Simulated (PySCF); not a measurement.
Al2(mu-H)2(Cl)4 (Al₂Cl₄H₂), SMILES [Cl][AlH][Cl].[Cl][AlH][Cl] (of the two monomers; the molecule is their bridged dimer), neutral, multiplicity 1.

Geometry optimised at PBE0-D3(BJ)/def2-SVP. The isomer is the one that the SMILES or the coordinates give; other isomers of the formula were not compared.

Calculation: ωB97X/def2-TZVP (PySCF).

Symmetry labels are those of the subgroup D2h that the program uses (full group D2h).

Computed valence orbital energies around the gap with their symmetry:
```tsv
orbital	symmetry	energy (eV)
HOMO−7	B2g	-12.67
HOMO−6	B1u	-12.53
HOMO−5	Ag	-12.38
HOMO−4	B1g	-12.31
HOMO−3	Au	-12.25
HOMO−2	B2u	-12.23
HOMO−1	B3g	-11.97
HOMO	B3u	-11.90
LUMO	B1u	0.40
LUMO+1	B2g	1.20
LUMO+2	B2u	1.25
LUMO+3	Ag	1.66
```
